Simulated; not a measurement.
`CC[O][SnH]([CH3])[F]` + NH₃ → `[CH3][SnH]([NH2])[F]` + `CCO`  (ligand exchange at the Sn–O bond)

Isolated molecules relaxed with PBE0-D4/def2-TZVP; ΔE leaves out vibrations. CCSD(T)/CBS adds triple-zeta CCSD(T) − MP2 to the extrapolated MP2 energy (def2 sets, frozen cores). This one scheme is used for every species. Functionals use def2-TZVPP. B3LYP here is the variant with VWN-RPA as its local correlation; programs differ in this. def2 core potentials past Kr. For Sn outer-core shells are correlated without core-valence functions, which leaves a few kJ/mol of doubt a bond. Each species was taken in one conformer, which may not be the lowest.

```tsv
level	ΔE (kJ/mol)	difference from CCSD(T)/CBS
PBE-D4	29.7	-1.6
r2SCAN-D4	31.5	0.2
B3LYP-D4	32.2	0.9
B2PLYP	28.0	-3.3
PBE	25.5	-5.8
SCS-MP2/def2-TZVPP	29.0	-2.3
CCSD/def2-TZVPP	26.9	-4.4
MP2/def2-QZVPP	30.9	-0.4
HF/CBS(def2)	23.3	-8.0
CCSD/CBS(def2)	29.2	-2.1
CCSD(T)/CBS	31.3	0
```

Largest T1 diagnostic among the species: 0.013.

The D4 term adds +6.6 kJ/mol with B3LYP and +3.9 kJ/mol with PBE0; it sums over pairs of atoms, weighted by their polarisabilities, and B3LYP, whose exchange is more repulsive, gets the larger term. In def2-TZVPP, CCSD(T) changes the Hartree–Fock value by +6.7 kJ/mol (the triples alone add +2.0 kJ/mol) and MP2 changes it by +7.1 kJ/mol. From PBE to PBE0 (25 % exact exchange), in def2-TZVPP and without D4, ΔE moves by −3.1 kJ/mol.

CCSD(T)/CBS has its own doubt, a few kJ/mol and more with outer-core shells, so smaller differences from it don't rank the levels.

Wall times of runs on species here (4 to 15 atoms): PBE-D4/def2-TZVPP single point (4 runs), 1.1 to 4.6 s each on 2 to 4 threads, plus one NVIDIA H100 GPU for one of the runs; PBE0-D4/def2-TZVP vibrational analysis (3 runs), 7.5 s to 1.8 min each on 2 to 4 threads. They ran on AMD EPYC 7R13 or Arm Neoverse V1 (where recorded). Some hosts and some GPUs were shared, so the times are rough. The program was a development build.
